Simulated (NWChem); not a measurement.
```json
[
 {"": "A", "SMILES": "[SiH2](O)NC", "formula": "CH7NOSi", "geometry optimised at": "B3LYP/6-31G* (spherical d)"},
 {"": "B", "SMILES": "N#CC=C=CN", "formula": "C4H4N2", "geometry optimised at": "B3LYP/6-31G* (spherical d)"},
 {"": "C", "SMILES": "CC(=O)C(F)F", "formula": "C3H4F2O", "geometry optimised at": "B3LYP/6-31G* (spherical d)"},
 {"": "D", "SMILES": "N[SiH2]OC", "formula": "CH7NOSi", "geometry optimised at": "B3LYP/6-31G* (spherical d)"}
]
```

Question: Rank by dipole moment, lowest first, as NWChem gives it at BLYP/def2-SVP. Flexible species stand in one conformer each, which need not be the lowest.

Answer: D (0.64 D), C (1.06 D), A (2.13 D), B (4.66 D)
